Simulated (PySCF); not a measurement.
C6H11FSi.
Geometry (GFN2-xTB, Å), atoms numbered from 1 in this order:
```xyz
19
C6H11FSi angstrom
C     -3.077   -0.278   -0.101
C     -1.800   -0.611   -0.163
F     -1.481   -1.911   -0.412
C     -0.612    0.247    0.038
C      0.345    0.216   -1.165
C      1.694    0.760   -0.709
C      2.119   -0.018    0.539
Si     0.505   -0.306    1.509
H     -3.854   -1.006   -0.244
H     -3.372    0.736    0.093
H     -0.960    1.270    0.193
H      0.468   -0.817   -1.498
H     -0.057    0.794   -1.999
H      2.437    0.676   -1.504
H      1.587    1.819   -0.461
H      2.885    0.520    1.095
H      2.557   -0.971    0.241
H      0.316    0.590    2.654
H      0.287   -1.700    1.888
```

NICS = −σ at a ghost point: NICS(0) at the centroid of the ring atoms, NICS(1) 1 Å to either side along the normal of their mean plane, zz for the tensor component along that normal. Level: GIAO PBE0/pcSseg-1 (PySCF, non-relativistic, gas phase) on the GFN2-xTB geometry, one conformer.

Ring bond lengths (Å), with Mayer bond orders in brackets: C4–C5 1.537 (0.98), C5–C6 1.524 (1.04), C6–C7 1.531 (1.03), C7–Si8 1.905 (0.92), Si8–C4 1.927 (0.83).

Problem. What do the NICS probes read (ppm)?

Solution. 
```
           ring                                              type  NICS(0)  NICS(1), two faces  NICS(1)zz, two faces  rms pucker (Å)  centre to ring atoms, mean (Å)
C4–C5–C6–C7–Si8  5-membered ring with Si; formal bonds all single     -5.2         -4.1 / -3.9           -2.9 / -1.8            0.20                            1.40
```

Problem. What do they say, and how far can they be read as aromaticity?

Solution. 
- C4–C5–C6–C7–Si8: mean NICS(1)zz -2.3 ppm, near zero. C4, C5, C6, C7, Si8 have four or more neighbours, and the NICS criterion for π rings isn't applied.

Problem. Give the inner angles of the rings and the Hirshfeld charges of the ring atoms.

Solution. 
- C4–C5–C6–C7–Si8: C4 103.3° (-0.116 e), C5 108.0° (-0.072 e), C6 107.9° (-0.067 e), C7 104.8° (-0.159 e), Si8 93.4° (+0.341 e); sum 517.6° against 540° for a flat convex ring.

Problem. What are the shieldings of the ring atoms and their hydrogens in the same run (means over atoms taken as equivalent)?

Solution. 
```
atoms                  environment  σ isotropic (ppm)  principal values of the symmetric part, first atom (ppm)
   C4  sp3 carbon bound to silicon              151.1                                       132.6, 146.4, 174.1
   C5              ring CH2 carbon              149.8                                       122.7, 160.0, 166.6
   C6              ring CH2 carbon              155.1                                       132.9, 161.3, 171.0
   C7  sp3 carbon bound to silicon              175.5                                       157.1, 171.5, 197.9
  Si8                 SiH2 silicon              376.1                                       321.4, 376.1, 430.9
  H11             methine hydrogen              29.61                                          26.0, 27.9, 34.9
  H12           methylene hydrogen              29.96                                          25.3, 29.8, 34.7
  H13           methylene hydrogen              29.68                                          24.7, 28.0, 36.4
  H14           methylene hydrogen              29.52                                          24.1, 27.3, 37.2
  H15           methylene hydrogen              30.39                                          25.8, 28.4, 37.0
  H16           methylene hydrogen              30.67                                          25.7, 27.5, 38.8
  H17           methylene hydrogen              30.78                                          26.3, 27.8, 38.2
  H18                Si–H hydrogen              27.52                                          24.1, 25.1, 33.4
  H19                Si–H hydrogen              27.43                                          23.7, 25.9, 32.6
```

The list is cut; further classes of hydrogen are left out.

The PBE0/pcSseg-1 NMR shielding run behind this (19 atoms in its input) took 77 s (wall time) on one thread of Arm Neoverse N1, with a peak memory of 0.88 GiB. The machine was shared with other jobs.
